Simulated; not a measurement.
Input:

Input:
```yaml
crystal:
  periodic: [false, false, false]
  atoms:
    - {symbol: C, position_ang: [1.91623172, 0.40905177, 0.97483791]}
    - {symbol: C, position_ang: [1.16642263, 0.31831302, -0.30121380]}
    - {symbol: C, position_ang: [-0.34206676, -0.07248496, -0.18092180]}
    - {symbol: C, position_ang: [-1.08706441, 0.97042996, 0.65764564]}
    - {symbol: C, position_ang: [-0.47430030, -1.45264794, 0.46988755]}
    - {symbol: C, position_ang: [-0.93604635, -0.11335931, -1.59192697]}
    - {symbol: H, position_ang: [1.94096619, 1.32651635, 1.54622793]}
    - {symbol: H, position_ang: [2.39262861, -0.45951060, 1.40783329]}
    - {symbol: H, position_ang: [1.63871027, -0.42160061, -0.95595939]}
    - {symbol: H, position_ang: [1.20850944, 1.27955993, -0.82414083]}
    - {symbol: H, position_ang: [-2.15053944, 0.72842224, 0.71784762]}
    - {symbol: H, position_ang: [-0.99481307, 1.96631485, 0.21737117]}
    - {symbol: H, position_ang: [-0.69419915, 1.01326426, 1.67474372]}
    - {symbol: H, position_ang: [0.06155616, -2.21092871, -0.10631272]}
    - {symbol: H, position_ang: [-0.07089550, -1.45149056, 1.48375619]}
    - {symbol: H, position_ang: [-1.52283983, -1.75371574, 0.52551312]}
    - {symbol: H, position_ang: [-0.85301684, 0.85944625, -2.08212674]}
    - {symbol: H, position_ang: [-0.42104775, -0.84870662, -2.21448712]}
    - {symbol: H, position_ang: [-1.99407821, -0.38338631, -1.56011742]}
basis:
  gaussian:
    orbitals: 6-31G
magnetization: {spin_polarized: true, initial_magnetization: 1}
correlation: {method: ccsd_t, electrons: outside_noble_gas}
```

Problem. Which total energy does the run end on?

Solution. -235.26643 Eh (CCSD(T)/6-31G). The basis has 80 functions.

It need not be the lowest isomer of its formula.
